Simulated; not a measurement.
`C=C[N]([GeH3])[Si](C)(C)C` + `CN(C)N` → `CN(C)N[Si](C)(C)C` + `C=C[NH][GeH3]`  (ligand exchange at the Si–N bond)

Gas-phase electronic energies from the program, PBE0-D4/def2-TZVP geometries. CCSD(T)/CBS is the MP2 limit (def2-TZVPP, def2-QZVPP) plus CCSD(T) − MP2 in def2-TZVPP, frozen cores. This one scheme is used for every species. DFT in def2-TZVPP. B3LYP here is the variant with VWN-RPA as its local correlation; programs differ in this. For Ge outer-core shells are correlated without core-valence functions, which leaves a few kJ/mol of doubt a bond. Scalar relativity is left out up to krypton. Each species was taken in one conformer, which may not be the lowest.

```tsv
level	ΔE (kJ/mol)	difference from CCSD(T)/CBS
PBE-D4	4.8	-6.4
r2SCAN-D4	3.9	-7.3
PBE0-D4	4.8	-6.4
B3LYP-D4	2.7	-8.5
ωB97X-V	2.9	-8.3
ωB97M-V	4.8	-6.4
B2PLYP	0.9	-10.3
PBE	-0.9	-12.1
r2SCAN	2.7	-8.5
PBE0	-0.1	-11.3
B3LYP	-6.8	-18.0
HF/def2-TZVPP	-10.2	-21.4
MP2/def2-TZVPP	12.8	1.6
SCS-MP2/def2-TZVPP	9.0	-2.2
CCSD/def2-TZVPP	7.3	-3.9
CCSD(T)/def2-TZVPP	10.8	-0.4
HF/def2-QZVPP	-10.7	-21.9
MP2/def2-QZVPP	12.9	1.7
SCS-MP2/def2-QZVPP	8.7	-2.5
HF/CBS(def2)	-10.7	-21.9
MP2/CBS(def2)	13.2	2.0
CCSD/CBS(def2)	7.8	-3.4
CCSD(T)/CBS	11.2	0
```

Largest T1 diagnostic among the species: 0.012.

The D4 term adds +9.5 kJ/mol with B3LYP and +4.9 kJ/mol with PBE0; it sums over pairs of atoms, weighted by their polarisabilities, and B3LYP, whose exchange is more repulsive, gets the larger term. In def2-TZVPP, CCSD(T) changes the Hartree–Fock value by +21.0 kJ/mol (the triples alone add +3.5 kJ/mol) and MP2 changes it by +23.0 kJ/mol.

CCSD(T)/CBS has its own doubt, a few kJ/mol and more with outer-core shells, so smaller differences from it don't rank the levels.

Wall times of runs on species here (11 to 24 atoms): PBE-D4/def2-TZVPP single point (4 runs), 2.3 to 3.8 s each on 2 to 4 threads, plus one NVIDIA H100 GPU for 2 of the runs; PBE0-D4/def2-TZVP vibrational analysis, 2.2 min on 4 threads. They ran on AMD EPYC 7R13 or Arm Neoverse V1. The hosts and some GPUs were shared, so the times are rough. The program was a development build.
